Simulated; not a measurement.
Reactions of C3H7GeN (`CC#[C][GeH2][NH2]`).

Calculated with an electronic-structure code (gas phase, PBE0-D4/def2-TZVP geometries, no zero-point term in ΔE). CBS: MP2 limit from def2 TZ/QZ plus the TZ coupled-cluster correction, frozen cores. This one scheme is used for every species. DFT in def2-TZVPP. B3LYP here is the variant with VWN-RPA as its local correlation; programs differ in this. def2 core potentials past Kr. For Br, Ge, Sn outer-core shells are correlated without core-valence functions, which leaves a few kJ/mol of doubt a bond. Scalar relativity is left out up to krypton. Each species was taken in one conformer, which may not be the lowest.

| reaction | B2PLYP (eV) | CCSD/CBS(def2) (eV) | B3LYP-D4 (eV) |
| --- | --- | --- | --- |
| `CC#[C][GeH2][NH2]` + `O[SiH3]` → `[NH2][GeH2][OH]` + `CC#C[SiH3]` | 0.37 | 0.39 | 0.34 |
| `CC#[C][GeH2][NH2]` + `N[SiH2]N` → `N[SiH2][NH][GeH2][NH2]` + `C#CC` | 0.02 | -0.03 | -0.02 |
| `CC#[C][GeH2][NH2]` + CH₄ → `CC#CC` + `[NH2][GeH3]` | 0.58 | 0.58 | 0.53 |
| `CC#[C][GeH2][NH2]` + `C[Si](N)(O)Br` → `CO[Si](C)(N)Br` + `C#[C][GeH2][NH2]` | 0.84 | 0.81 | 0.80 |
| `CC#[C][GeH2][NH2]` + `N[CH2][GeH3]` → `N[CH2][GeH2][NH2]` + `CC#[C][GeH3]` | 0.04 | 0.03 | 0.04 |
| `CC#[C][GeH2][NH2]` + `C[S][Sn][SH]` → `C[S][Sn][S]C` + `C#[C][GeH2][NH2]` | 0.68 | 0.64 | 0.64 |
| `CC#[C][GeH2][NH2]` + `[OH][GeH3]` → `CC#C[O][GeH3]` + `[NH2][GeH3]` | 1.14 | 1.22 | 1.03 |
| `CC#[C][GeH2][NH2]` + `[CH3][GeH]([Cl])[Cl]` → `CC#[C][GeH3]` + `[CH3][Ge]([NH2])([Cl])[Cl]` | -0.10 | -0.11 | -0.12 |

Problem. Give the CCSD(T)/CBS values in the same order. (An estimate is asked.)

Solution. The program gave: 0.38, -0.03, 0.60, 0.81, 0.03, 0.61, 1.23, -0.12 eV.

Largest T1 diagnostic: 0.016, for `C[S][Sn][SH]`.

Wall-clock times of runs on species here (5 to 14 atoms): PBE0-D4/def2-TZVPP single point (22 runs), 0.25 to 14 s each on 2 to 4 threads, plus one NVIDIA H100 GPU for 3 of the runs; PBE0-D4/def2-TZVP vibrational analysis (14 runs), 1.7 s to 2.8 min each on 2 to 4 threads, plus one NVIDIA H100 GPU for one of the runs. They ran on various AMD EPYC, Arm Neoverse and Intel Xeon processors (where recorded). Some hosts and some GPUs were shared with other jobs. The program was a development build.
